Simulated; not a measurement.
Frontier orbitals of `COBBr`.

Total charge 0; spin multiplicity 1. Correlated methods include outer-core shells of Br, which these sets cover unevenly. Scalar relativity is left out up to krypton. The structure was optimised at the PBE0-D4/def2-TZVP level. It is one conformer, not always the lowest. Basis def2-TZVPP.

Orbital energies of one run (eV). Highest occupied ones, from the top: -7.75, -8.01, -8.98, -9.62, -10.20, -12.08, -13.07, -13.34, -15.05, -19.68, -21.30, -29.36, -71.84, -71.84. Empty: -0.86, 0.77, 1.24, 2.01, 2.17, 2.52.

Problem. Which functional gave them?
A. LC-ωPBE
B. BHLYP
C. HSE06 (plane-wave form)
D. CAM-B3LYP

Solution. C. HOMO energies: HSE06 -7.75, LC-ωPBE -10.89, BHLYP -9.28, CAM-B3LYP -9.48 eV.

LC-ωPBE has ω = 0.4 bohr⁻¹.

Wall times of runs on this molecule (8 atoms): PBE0-D4/def2-TZVPP single point, 1.4 s; PBE0-D4/def2-TZVP relaxation, 11 s; PBE0-D4/def2-TZVP vibrational analysis, 51 s. They ran on 2 threads (processor not recorded). The program was a development build.
